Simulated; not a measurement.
Reactions of CH$_{4}$F$_{2}$OSi (`O[SiH2]C(F)F`).

Program: an electronic-structure code. Geometries: PBE0-D4/def2-TZVP. ΔE: electronic, gas phase. CCSD(T)/CBS adds triple-zeta CCSD(T) − MP2 to the extrapolated MP2 energy (def2 sets, frozen cores). This one scheme is used for every species. DFT in def2-TZVPP. For Ga outer-core shells are correlated without core-valence functions, which leaves a few kJ/mol of doubt a bond. Scalar relativity is left out up to krypton. Each species was taken in one conformer, which may not be the lowest.

```json
{"reaction": "`O[SiH2]C(F)F` + `O[SiH2]C#C[SiH3]` → `O[SiH2]C#C[SiH2]O` + `FC(F)[SiH3]`", "PBE-D4 (eV)": "0.00", "MP2/CBS(def2) (eV)": "0.01", "PBE0-D4 (eV)": "0.00", "HF/CBS(def2) (eV)": "0.00", "CCSD(T)/CBS(def2) (eV)": "0.00"}
{"reaction": "`O[SiH2]C(F)F` + `B[CH2][AlH][CH3]` → `C[SiH2]C(F)F` + `B[CH2][AlH][OH]`", "PBE-D4 (eV)": "-0.56", "MP2/CBS(def2) (eV)": "-0.56", "PBE0-D4 (eV)": "-0.55", "HF/CBS(def2) (eV)": "-0.49", "CCSD(T)/CBS(def2) (eV)": "-0.55"}
{"reaction": "`O[SiH2]C(F)F` + `[SiH3]S` → `O[SiH2]S[SiH3]` + difluoromethane", "PBE-D4 (eV)": "-1.06", "MP2/CBS(def2) (eV)": "-1.18", "PBE0-D4 (eV)": "-1.11", "HF/CBS(def2) (eV)": "-1.06", "CCSD(T)/CBS(def2) (eV)": "-1.09"}
{"reaction": "`O[SiH2]C(F)F` + `C=C(F)Cl` → `C=C(F)[SiH2]O` + `FC(F)Cl`", "PBE-D4 (eV)": "-0.29", "MP2/CBS(def2) (eV)": "-0.33", "PBE0-D4 (eV)": "-0.32", "HF/CBS(def2) (eV)": "-0.39", "CCSD(T)/CBS(def2) (eV)": "-0.34"}
{"reaction": "`O[SiH2]C(F)F` + `SS` → `O[SiH2]SS` + difluoromethane", "PBE-D4 (eV)": "-1.00", "MP2/CBS(def2) (eV)": "-1.11", "PBE0-D4 (eV)": "-1.04", "HF/CBS(def2) (eV)": "-0.97", "CCSD(T)/CBS(def2) (eV)": "-1.02"}
{"reaction": "`O[SiH2]C(F)F` + `CC(O)F` → `CC(F)OC(F)F` + silanol", "PBE-D4 (eV)": "0.03", "MP2/CBS(def2) (eV)": "0.01", "PBE0-D4 (eV)": "-0.03", "HF/CBS(def2) (eV)": "-0.20", "CCSD(T)/CBS(def2) (eV)": "-0.02"}
{"reaction": "`O[SiH2]C(F)F` + `CC(F)[O][GaH][NH2]` → `[NH2][GaH][O][SiH2]O` + `CC(F)C(F)F`", "PBE-D4 (eV)": "-1.65", "MP2/CBS(def2) (eV)": "-1.95", "PBE0-D4 (eV)": "-1.77", "HF/CBS(def2) (eV)": "-1.97", "CCSD(T)/CBS(def2) (eV)": "-1.88"}
{"reaction": "`O[SiH2]C(F)F` + `B[SiH2]N=C` → `C=N[SiH2][SiH2]O` + `BC(F)F`", "PBE-D4 (eV)": "-0.29", "MP2/CBS(def2) (eV)": "-0.22", "PBE0-D4 (eV)": "-0.29", "HF/CBS(def2) (eV)": "-0.17", "CCSD(T)/CBS(def2) (eV)": "-0.21"}
{"reaction": "`O[SiH2]C(F)F` + `OB(F)F` → `O[SiH2]B(O)F` + trifluoromethane", "PBE-D4 (eV)": "1.51", "MP2/CBS(def2) (eV)": "1.77", "PBE0-D4 (eV)": "1.55", "HF/CBS(def2) (eV)": "1.72", "CCSD(T)/CBS(def2) (eV)": "1.70"}
{"reaction": "`O[SiH2]C(F)F` + `O[SiH](F)F` → `O[SiH2]O[SiH](F)F` + difluoromethane", "PBE-D4 (eV)": "-1.42", "MP2/CBS(def2) (eV)": "-1.67", "PBE0-D4 (eV)": "-1.54", "HF/CBS(def2) (eV)": "-1.90", "CCSD(T)/CBS(def2) (eV)": "-1.62"}
```

Largest T1 diagnostic: 0.014, for `[NH2][GaH][O][SiH2]O`.

Wall times of runs on species here (4 to 13 atoms): PBE-D4/def2-TZVPP single point (29 runs), 0.5 to 11 s each on 2 to 4 threads, plus one NVIDIA H100 GPU for 2 of the runs; PBE0-D4/def2-TZVPP single point (29 runs), 0.45 to 10 s each on 2 to 4 threads, plus one NVIDIA H100 GPU for 2 of the runs; PBE0-D4/def2-TZVP relaxation (29 runs), 2.4 s to 2.4 min each on 2 to 4 threads, plus one NVIDIA H100 GPU for 2 of the runs; CCSD(T)/def2-TZVPP single point (29 runs), 2.1 s to 7 min each on 2 to 4 threads, plus one NVIDIA H100 GPU for 2 of the runs; PBE0-D4/def2-TZVP vibrational analysis (22 runs), 7 s to 4.1 min each on 2 to 4 threads, plus one NVIDIA H100 GPU for one of the runs. They ran on various AMD EPYC, Arm Neoverse and Intel Xeon processors (where recorded). Some hosts and some GPUs were shared with other jobs. The program was a development build.
